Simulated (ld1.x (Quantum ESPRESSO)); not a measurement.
## Logarithmic derivatives: Hf (Z = 72), PAW

ld1.x (Quantum ESPRESSO) 7.5 input, shortened:

```
&input
   title='Hf', zed=72., rel=1, dft='PBE', iswitch=3,
   config='[Xe] 4f14 5d3 6s1 6p0'
 /
 &inputp
   pseudotype=3, lpaw=.true., tm=.true., lloc=-1, rcloc=1.85,
   nlcc=.true., new_core_ps=.true., rcore=1.70,
   which_augfun='BESSEL', rmatch_augfun=1.45
 /
6
5S  1  0   2.00   0.00  1.55  1.65  0.0
6S  2  0   1.00   0.00  1.55  1.65  0.0
5P  2  1   6.00   0.00  1.90  2.10  0.0
6P  3  1   0.00   0.00  1.90  2.10  0.0
5D  3  2   3.00   0.00  1.95  2.75  0.0
5D  3  2   0.00   0.25  1.95  2.75  0.0
 &test
   configts(1)='5s2 5p6 5d3 6s1 6p0'
 /
```

The phase is arctan(r·u′/u) with u = r·R(r), unwrapped; energies in Ry, scanned from -7 to 5 Ry. A pole is an energy at which the radial function vanishes at the test radius. The pseudo phase is shifted by a multiple of π to meet the all-electron one at the reference energy, and phase errors are pseudo minus all-electron; the curves can meet again beyond the range given. Levels narrower than the energy grid can be missing from the lists of poles.

For each channel, where are the poles, and over which energies does the pseudopotential scatter like the atom?

```json
{"channel": "s", "radius (bohr)": "3.02", "reference energy (Ry)": "-0.35", "poles, all-electron": "-4.81, 1.44", "poles, pseudo": "-4.81, 1.47", "unbroken range about the reference energy with phases within 0.05 rad": "below 3.3", "phase error 1 Ry above the reference energy (rad)": "+0.001"}
{"channel": "p", "radius (bohr)": "3.02", "reference energy (Ry)": "-0.09", "poles, all-electron": "-2.47, 2.75", "poles, pseudo": "-2.47, 2.70", "unbroken range about the reference energy with phases within 0.05 rad": "-5.9 to 4.9", "phase error 1 Ry above the reference energy (rad)": "-0.004"}
{"channel": "d", "radius (bohr)": "3.02", "reference energy (Ry)": "-0.15", "poles, all-electron": "0.36", "poles, pseudo": "0.36", "unbroken range about the reference energy with phases within 0.05 rad": "the whole range", "phase error 1 Ry above the reference energy (rad)": "-0.000"}
```

The ghost test of this file was not conclusive. Its overlap operator is not positive definite in a basis up to 400 Ry (lowest eigenvalue s -75.30, p -0.27), so the file is unfit for use: the generalised eigenproblem breaks down once the basis is large enough, and its test numbers describe a broken file.

Phases in the d channel:

```tsv
E (Ry)	all-electron	pseudo
-7.00	1.445	1.445
-6.74	1.442	1.442
-6.48	1.440	1.440
-6.22	1.437	1.437
-5.96	1.434	1.434
-5.70	1.431	1.431
-5.44	1.428	1.428
-5.18	1.424	1.424
-4.92	1.420	1.420
-4.66	1.416	1.416
-4.40	1.411	1.411
-4.14	1.406	1.406
-3.88	1.400	1.400
-3.62	1.394	1.394
-3.36	1.387	1.387
-3.10	1.379	1.379
-2.84	1.370	1.370
-2.58	1.359	1.359
-2.32	1.346	1.346
-2.06	1.330	1.330
-1.80	1.311	1.311
-1.54	1.285	1.285
-1.28	1.248	1.248
-1.02	1.192	1.192
-0.76	1.089	1.089
-0.50	0.832	0.832
-0.24	-0.197	-0.197
0.02	-1.253	-1.253
0.28	-1.524	-1.524
0.54	-1.643	-1.643
0.80	-1.722	-1.722
1.06	-1.794	-1.794
1.32	-1.875	-1.875
1.58	-1.985	-1.986
1.84	-2.168	-2.170
2.10	-2.534	-2.537
2.36	-3.240	-3.246
2.62	-3.905	-3.908
2.88	-4.232	-4.234
3.14	-4.395	-4.396
3.40	-4.490	-4.490
3.66	-4.552	-4.552
3.92	-4.597	-4.597
4.18	-4.631	-4.631
4.44	-4.659	-4.658
4.70	-4.682	-4.681
4.96	-4.703	-4.701
```

The calculation behind this took 2.8 s of wall time on one thread (processor not recorded).
